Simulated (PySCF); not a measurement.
C3H5N3. Atoms are numbered in the order given.

```xyz
11

N     -0.1319     2.0735     0.0000
C     -0.0187     0.7957     0.0000
N     -1.0910    -0.0897     0.0000
C     -0.6593    -1.4130     0.0000
C      0.6946    -1.3970     0.0000
N      1.0892    -0.0550     0.0000
H      0.7810     2.5289     0.0000
H     -2.0447     0.2416     0.0000
H     -1.3495    -2.2510     0.0000
H      1.4083    -2.2150     0.0000
H      2.0411     0.2803     0.0000
```
Charge 0, spin multiplicity 1.

Coordinates come from a B3LYP-D3(BJ)/def2-SVP optimisation.

All values below come from PBE/def2-TZVP (PySCF).

ESP charges are fitted to the potential on shells at 1.4 to 2.0 van der Waals radii. Atomic charges (e):

```
atom    IAO  ESP fit  Löwdin  Mulliken  meta-Löwdin
----  -----  -------  ------  --------  -----------
N1    -0.62        ?   -0.15     -0.36        -0.57
C2     0.30     0.40   -0.46      0.06         0.25
N3    -0.28        ?    0.18     -0.18        -0.22
C4    -0.13        ?   -0.25     -0.09        -0.11
C5    -0.14        ?   -0.26     -0.10        -0.12
N6    -0.30        ?    0.16     -0.21        -0.23
H7     0.24     0.35    0.15      0.18         0.21
H8     0.30     0.31    0.19      0.22         0.26
H9     0.17     0.23    0.14      0.14         0.14
H10    0.17     0.20    0.14      0.13         0.14
H11    0.29     0.30    0.18      0.21         0.25
```

Task: What belongs in the gaps? (Estimate from the structure and the level; the computed values follow.)

Result: 
- N1, ESP fit: -0.85
- N3, ESP fit: -0.14
- C4, ESP fit: -0.34
- C5, ESP fit: -0.20
- N6, ESP fit: -0.26

Computed Mayer and Wiberg (Löwdin basis) orders of the bonds:
```
bond    Mayer  Wiberg
------  -----  ------
N1–C2    2.08    2.30
C2–N3    1.14    1.40
N3–C4    1.12    1.43
C4–C5    1.76    1.90
C2–N6    1.14    1.40
C5–N6    1.10    1.41
N1–H7    0.91    0.92
N3–H8    0.91    0.87
C4–H9    0.96    0.86
C5–H10   0.95    0.87
N6–H11   0.92    0.88
```
